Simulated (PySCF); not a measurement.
# Computed structure and properties of Er(CN)3

System: Er(CN)3 (singlet in the valence; each metal's 4f electrons, 11 of them, lie in its core potential, out of spins and levels); start: template (D3h). Method: PySCF 2.14.0, RKS BP86, Er lcecp-1-SVP with ECP57, C def2-SVP, N def2-SVP; non-relativistic Hamiltonian with scalar-relativistic core potentials where named; density fitting; no spin-orbit coupling.

Input of the relaxation:

```python
mol = gto.M(atom='''
Er     0.00000     0.00000     0.00000
C      2.41540    -0.00000    -0.00000
N      3.58537    -0.00000    -0.00000
C     -1.20770     2.09180     0.00000
N     -1.79268     3.10502     0.00000
C     -1.20770    -2.09180    -0.00000
N     -1.79269    -3.10502    -0.00000''',
    basis={'Er': 'lcecp-1-SVP', 'C': 'def2-SVP', 'N': 'def2-SVP'},
    ecp={'Er': 'lcecp-1-SVP'},
    charge=0, spin=0)
mf = dft.RKS(mol, xc='B88,P86')
mf.grids.atom_grid = (50, 194)  # f atoms: unpruned, at least (60, 302)
mf = mf.density_fit()  # fitting sets: Er AutoAux, C def2-universal-JKFIT, N def2-universal-JKFIT
mf.conv_tol = 1e-08; mf.max_cycle = 55
mf.kernel(dm0)  # dm0: converged density of the start geometry
# quasi-Newton relaxation in Cartesian coordinates to a largest gradient under 0.00045 Eh/bohr, steps kept in the point group
```

Run from Python with OMP_NUM_THREADS=2; the lines above give its settings. Where DIIS fails, smearing, a level shift and second-order steps follow.
It took 19 s on 2 threads of Intel(R) Xeon(R) 6975P-C (Granite Rapids), with other jobs on the host, from the converged density of the start.

Course of the relaxation:

| step | energy above end (eV) | largest force component within the symmetry (eV/Å) |
| --- | --- | --- |
| 0 | 0.1561 | 2.160 |
| 1 | 0.0662 | 1.399 |
| 2 | 0.0051 | 0.384 |
| 3 | 0.0000 | 0.017 |
| 4 | 0.0000 | 0.001 |

Relaxed geometry (D3h):

```xyz
7

Er    0.0000    0.0000    0.0000
C     2.3232    0.0000    0.0000
N     3.5043    0.0000    0.0000
C    -1.1616    2.0119    0.0000
N    -1.7522    3.0348    0.0000
C    -1.1616   -2.0119    0.0000
N    -1.7522   -3.0348    0.0000
```

```
    contact      Å
Er1–C2 (CN)  2.323
Er1–C4 (CN)  2.323
Er1–C6 (CN)  2.323
```

On the finer grid (75, 302):

| Quantity | Value |
| --- | --- |
| HOMO | -8.32 eV |
| LUMO | -4.38 eV |
| Dipole about the centre of mass | 0.00 D |
| Set of Mulliken populations of Er1 outside the core potential | s 2.38, p 6.28, d 1.11, f 0.03 |
| D3(BJ) dispersion energy (not in the energies) | -0.313 eV |

```json
{"atom": "Er1", "Mulliken (e)": "1.21", "Löwdin (e)": "0.75", "spin (e)": "0.00"}
{"atom": "C2", "Mulliken (e)": "-0.36", "Löwdin (e)": "-0.25", "spin (e)": "0.00"}
{"atom": "N3", "Mulliken (e)": "-0.04", "Löwdin (e)": "0.00", "spin (e)": "0.00"}
{"atom": "C4", "Mulliken (e)": "-0.36", "Löwdin (e)": "-0.25", "spin (e)": "0.00"}
{"atom": "N5", "Mulliken (e)": "-0.04", "Löwdin (e)": "0.00", "spin (e)": "0.00"}
{"atom": "C6", "Mulliken (e)": "-0.36", "Löwdin (e)": "-0.25", "spin (e)": "0.00"}
{"atom": "N7", "Mulliken (e)": "-0.04", "Löwdin (e)": "0.00", "spin (e)": "0.00"}
```

The 4f levels lie in the core potential and are missing. Their spin isn't counted.

On the grid (50, 194), as all that follows. Harmonic modes: a minimum within the noise of the softest modes; lowest -19 cm⁻¹ (negative: unstable), highest 2166 cm⁻¹, zero-point energy 0.533 eV.

Taking off one CN (charge -1, singlet; the rest: singlet) in vacuum, both parts rigid, costs 8.97 eV; the small basis without counterpoise inflates it. Most of it is the attraction of opposite charges; other ways to part are cheaper, and one spin state was tried for the rest.

Rigid scan of CN along the line from its metal:

(distance to C2 (Å), energy (eV)): (2.02, 0.712), (2.12, 0.278), (2.22, 0.061), (2.32, 0.000), (2.42, 0.048), (2.52, 0.172), (2.72, 0.554), (3.02, 1.253), (3.42, 2.146), (3.92, 3.018)

One start shape was tried, so this needn't be the lowest isomer.

An lcecp potential fixes the number of 4f electrons, so in runs with it no electron can move into or out of that shell.
